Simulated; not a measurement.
Reaction (ligand exchange at a B–O bond): `BOBF` + `CC[SeH]` → `CC[Se]BF` + `BO`

Isolated molecules relaxed with PBE0-D4/def2-TZVP; ΔE leaves out vibrations. CCSD(T)/CBS is the MP2 limit (def2-TZVPP, def2-QZVPP) plus CCSD(T) − MP2 in def2-TZVPP, frozen cores. This one scheme is used for every species. Functionals use def2-TZVPP. B3LYP here is the variant with VWN-RPA as its local correlation; programs differ in this. For Se outer-core shells are correlated without core-valence functions, which leaves a few kJ/mol of doubt a bond. Scalar relativity is left out up to krypton. One conformer a species, not always the lowest.

| level | ΔE (kcal/mol) | difference from CCSD(T)/CBS |
| --- | --- | --- |
| PBE-D4 | 7.0 | -3.3 |
| r2SCAN-D4 | 9.3 | -1.0 |
| PBE0-D4 | 9.0 | -1.3 |
| B3LYP-D4 | 11.0 | 0.7 |
| ωB97X-V | 11.0 | 0.7 |
| ωB97M-V | 11.2 | 0.9 |
| B2PLYP | 11.4 | 1.1 |
| PBE | 7.6 | -2.7 |
| r2SCAN | 9.5 | -0.8 |
| PBE0 | 9.6 | -0.7 |
| B3LYP | 12.0 | 1.7 |
| HF/def2-TZVPP | 17.9 | 7.6 |
| MP2/def2-TZVPP | 9.7 | -0.6 |
| SCS-MP2/def2-TZVPP | 11.1 | 0.8 |
| CCSD/def2-TZVPP | 11.8 | 1.5 |
| CCSD(T)/def2-TZVPP | 10.5 | 0.2 |
| HF/def2-QZVPP | 18.4 | 8.1 |
| MP2/def2-QZVPP | 9.7 | -0.6 |
| SCS-MP2/def2-QZVPP | 11.3 | 1.0 |
| HF/CBS(def2) | 18.5 | 8.2 |
| MP2/CBS(def2) | 9.4 | -0.9 |
| CCSD/CBS(def2) | 11.5 | 1.2 |
| CCSD(T)/CBS | 10.3 | 0 |

Largest T1 diagnostic among the species: 0.014.

In def2-TZVPP, CCSD(T) changes the Hartree–Fock value by −7.5 kcal/mol (the triples alone add −1.3 kcal/mol) and MP2 changes it by −8.3 kcal/mol. From PBE to PBE0 (25 % exact exchange), in def2-TZVPP and without D4, ΔE moves by +2.0 kcal/mol. The D4 term adds −1.1 kcal/mol with B3LYP and −0.6 kcal/mol with PBE0; it sums over pairs of atoms, weighted by their polarisabilities, and B3LYP, whose exchange is more repulsive, gets the larger term.

CCSD(T)/CBS has its own doubt, a few kJ/mol and more with outer-core shells, so smaller differences from it don't rank the levels.

Wall-clock times of runs on species here (5 to 11 atoms): PBE-D4/def2-TZVPP single point (4 runs), 0.75 to 3.4 s each on 2 to 4 threads; B3LYP-D4/def2-TZVPP single point (4 runs), 0.85 to 6 s each on 2 to 4 threads; B97M-V/def2-TZVPP single point (3 runs), 2.5 to 15 s each on 2 threads; PBE0-D4/def2-TZVP relaxation (4 runs), 3.9 to 40 s each on 2 to 4 threads; CCSD(T)/def2-QZVPP single point, 37 s on 2 threads; CCSD(T)/def2-TZVPP single point (4 runs), 2.5 s to 5.1 min each on 2 to 4 threads. They ran on Arm Neoverse V1 or Arm Neoverse V2 (where recorded). Some hosts were shared, and the program was a development build.
